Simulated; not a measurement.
Program: an electronic-structure code. Geometries: PBE0-D4/def2-TZVP. ΔE: electronic, gas phase. CCSD(T)/CBS is the MP2 limit (def2-TZVPP, def2-QZVPP) plus CCSD(T) − MP2 in def2-TZVPP, frozen cores. This one scheme is used for every species. DFT in def2-TZVPP. Triplets are unrestricted, without spin–orbit coupling. For Br, Ge outer-core shells are correlated without core-valence functions, which leaves a few kJ/mol of doubt a bond. Scalar relativity is left out up to krypton.

Reaction (formal loss of a carbene): `[CH3][GeH]([F])[Br]` → `[CH2]` (triplet) + `[F][GeH2][Br]`

CCSD(T)/CBS gives +486.9 kJ/mol.

(1) Another level gave +460.9 kJ/mol. Which?
A. HF/def2-TZVPP
B. CCSD(T)/def2-TZVPP
C. PBE0-D4/def2-TZVPP
D. r2SCAN/def2-TZVPP

Largest T1 diagnostic among the species: 0.011.

Results:

(1) D. r2SCAN 460.9, PBE0-D4 480.6, CCSD(T)/def2-TZVPP 474.6, HF/def2-TZVPP 333.2 kJ/mol.

Leaving LDA and LC-ωPBE aside and taking each functional with its dispersion term where it has one, the values, not all of them listed here, spread over 34.4 kJ/mol, from r2SCAN0-D4 to ωB97X-V. LDA lies +69.7 kJ/mol from PBE without D4. At CCSD(T), def2-SVP lies −31.1 kJ/mol from the extrapolated value and def2-TZVPP −12.3 kJ/mol. The D4 term adds +10.2 kJ/mol with B3LYP and +5.5 kJ/mol with PBE0; it sums over pairs of atoms, weighted by their polarisabilities, and B3LYP, whose exchange is more repulsive, gets the larger term.

B3LYP here is the variant with VWN-RPA as its local correlation; programs differ in this.

CCSD(T)/CBS has its own doubt, a few kJ/mol and more with outer-core shells, so smaller differences from it don't rank the levels.

Wall-clock times of runs on species here (3 to 8 atoms): LC-wPBE/def2-TZVPP single point, 0.55 s on 2 threads; CCSD(T)/def2-SVP single point (3 runs), 0.46 to 8 s each on 2 to 4 threads; MP2/def2-QZVPP single point (2 runs), 17 s each on 2 to 4 threads; PBE0-D4/def2-TZVP vibrational analysis (3 runs), 1.9 s to 1.7 min each on 2 to 4 threads. They ran on AMD EPYC 7R13 or Arm Neoverse V2 (where recorded). Some hosts were shared, so the times are rough. The program was a development build.
